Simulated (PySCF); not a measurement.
ethenyl silylformate (C3H6O2Si), SMILES C(=C)OC(=O)[SiH3]. Atoms are numbered in the order given.

```xyz
12

C     -2.6649     0.4027    -0.1128
C     -1.6061     1.1940    -0.2804
O     -0.2688     0.8869    -0.1997
C      0.2219    -0.3428     0.0789
O     -0.4462    -1.3172     0.2902
Si     2.1496    -0.3777     0.1025
H     -3.6505     0.8592    -0.2239
H     -2.5900    -0.6556     0.1248
H     -1.7027     2.2559    -0.5189
H      2.5554    -0.8529     1.4552
H      2.5750    -1.3640    -0.9303
H      2.7328     0.9634    -0.1803
```

Coordinates come from a PBE0-D3(BJ)/def2-SVP optimisation. One conformer was computed; it need not be the lowest.

Computed with HF/def2-TZVP (PySCF).

Atomic charges (e):

```json
[
 {"atom": "C1", "meta-Löwdin": "-0.28", "Löwdin": "-0.22", "IAO": "-0.34"},
 {"atom": "C2", "meta-Löwdin": "0.12", "Löwdin": "-0.25", "IAO": "0.09"},
 {"atom": "O3", "meta-Löwdin": "-0.40", "Löwdin": "0.23", "IAO": "-0.41"},
 {"atom": "C4", "meta-Löwdin": "0.40", "Löwdin": "-0.49", "IAO": "0.37"},
 {"atom": "O5", "meta-Löwdin": "-0.51", "Löwdin": "0.06", "IAO": "-0.51"},
 {"atom": "Si6", "meta-Löwdin": "0.63", "Löwdin": "0.40", "IAO": "0.79"},
 {"atom": "H7", "meta-Löwdin": "0.12", "Löwdin": "0.13", "IAO": "0.15"},
 {"atom": "H8", "meta-Löwdin": "0.15", "Löwdin": "0.13", "IAO": "0.18"},
 {"atom": "H9", "meta-Löwdin": "0.12", "Löwdin": "0.13", "IAO": "0.15"},
 {"atom": "H10", "meta-Löwdin": "-0.12", "Löwdin": "-0.04", "IAO": "-0.15"},
 {"atom": "H11", "meta-Löwdin": "-0.12", "Löwdin": "-0.04", "IAO": "-0.15"},
 {"atom": "H12", "meta-Löwdin": "-0.12", "Löwdin": "-0.05", "IAO": "-0.16"}
]
```

Question: Give the Mayer and Wiberg (Löwdin basis) orders of the bonds. (Estimate from the structure and the level; the computed values follow.)

Answer: 
```json
[
 {"bond": "C1–C2", "Mayer": "1.95", "Wiberg": "2.21"},
 {"bond": "C2–O3", "Mayer": "0.93", "Wiberg": "1.47"},
 {"bond": "O3–C4", "Mayer": "1.03", "Wiberg": "1.63"},
 {"bond": "C4–O5", "Mayer": "1.91", "Wiberg": "2.70"},
 {"bond": "C4–Si6", "Mayer": "0.87", "Wiberg": "1.01"},
 {"bond": "C1–H7", "Mayer": "0.97", "Wiberg": "0.88"},
 {"bond": "C1–H8", "Mayer": "0.95", "Wiberg": "0.89"},
 {"bond": "C2–H9", "Mayer": "0.98", "Wiberg": "0.86"},
 {"bond": "Si6–H10", "Mayer": "0.97", "Wiberg": "0.95"},
 {"bond": "Si6–H11", "Mayer": "0.97", "Wiberg": "0.95"},
 {"bond": "Si6–H12", "Mayer": "0.97", "Wiberg": "0.96"}
]
```
